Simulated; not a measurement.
Reactions of `BC(F)CC`.

Isolated molecules relaxed with PBE0-D4/def2-TZVP; ΔE leaves out vibrations. CCSD(T)/CBS is the MP2 limit (def2-TZVPP, def2-QZVPP) plus CCSD(T) − MP2 in def2-TZVPP, frozen cores. This one scheme is used for every species. Functionals use def2-TZVPP. For Ge outer-core shells are correlated without core-valence functions, which leaves a few kJ/mol of doubt a bond. Scalar relativity is left out up to krypton. Each species was taken in one conformer, which may not be the lowest. Close contacts that the SMILES don't draw, and that count in the energies: Cl···B 2.15 Å in `BC(F)Cl`.

```json
{"reaction": "`BC(F)CC` + HCl → `BC(F)Cl` + `CC`", "MP2/CBS(def2) (kJ/mol)": "10", "ωB97X-V (kJ/mol)": "13", "CCSD(T)/CBS(def2) (kJ/mol)": "13"}
{"reaction": "`BC(F)CC` + `[AlH3]` → `CC[CH](F)[AlH2]` + BH₃", "MP2/CBS(def2) (kJ/mol)": "24", "ωB97X-V (kJ/mol)": "29", "CCSD(T)/CBS(def2) (kJ/mol)": "26"}
{"reaction": "`BC(F)CC` + HCl → `BC(F)CCl` + CH₄", "MP2/CBS(def2) (kJ/mol)": "16", "ωB97X-V (kJ/mol)": "15", "CCSD(T)/CBS(def2) (kJ/mol)": "18"}
{"reaction": "`BC(F)CC` + `N#CO` → `BOC#N` + `CCCF`", "MP2/CBS(def2) (kJ/mol)": "-138", "ωB97X-V (kJ/mol)": "-133", "CCSD(T)/CBS(def2) (kJ/mol)": "-136"}
{"reaction": "`BC(F)CC` + `BNC` → `BNB` + `CCC(C)F`", "MP2/CBS(def2) (kJ/mol)": "-168", "ωB97X-V (kJ/mol)": "-158", "CCSD(T)/CBS(def2) (kJ/mol)": "-163"}
{"reaction": "`BC(F)CC` + `N=C(F)S` → `B/N=C(/F)S` + `CCCF`", "MP2/CBS(def2) (kJ/mol)": "-126", "ωB97X-V (kJ/mol)": "-122", "CCSD(T)/CBS(def2) (kJ/mol)": "-121"}
{"reaction": "`BC(F)CC` + `O[SiH2][GeH3]` → `CO[SiH2][GeH3]` + `BC(C)F`", "MP2/CBS(def2) (kJ/mol)": "57", "ωB97X-V (kJ/mol)": "47", "CCSD(T)/CBS(def2) (kJ/mol)": "52"}
{"reaction": "`BC(F)CC` + `C#CO` → `BC(F)OC#C` + `CC`", "MP2/CBS(def2) (kJ/mol)": "39", "ωB97X-V (kJ/mol)": "32", "CCSD(T)/CBS(def2) (kJ/mol)": "36"}
{"reaction": "`BC(F)CC` + `FC([SiH3])S` → `C[SiH2]C(F)S` + `BC(C)F`", "MP2/CBS(def2) (kJ/mol)": "-50", "ωB97X-V (kJ/mol)": "-47", "CCSD(T)/CBS(def2) (kJ/mol)": "-48"}
{"reaction": "`BC(F)CC` + `CO[SiH2]N` → `BO[SiH2]N` + `CCC(C)F`", "MP2/CBS(def2) (kJ/mol)": "-230", "ωB97X-V (kJ/mol)": "-217", "CCSD(T)/CBS(def2) (kJ/mol)": "-224"}
```

Largest T1 diagnostic: 0.016, for `BOC#N`.

Wall-clock times of runs on species here (2 to 14 atoms): PBE0-D4/def2-TZVPP single point (26 runs), 0.2 to 7 s each on 2 to 4 threads; CCSD(T)/def2-QZVPP single point (8 runs), 0.95 s to 4.8 min each on 2 to 4 threads, plus one NVIDIA H100 GPU for 2 of the runs; PBE0-D4/def2-TZVP relaxation (26 runs), 0.65 to 85 s each on 2 to 4 threads, plus one NVIDIA H100 GPU for one of the runs; PBE0-D4/def2-TZVP vibrational analysis (22 runs), 1.5 s to 3.7 min each on 2 to 4 threads. They ran on various AMD EPYC, Arm Neoverse and Intel Xeon processors (where recorded). Some hosts and some GPUs were shared, so the times are rough. The program was a development build.
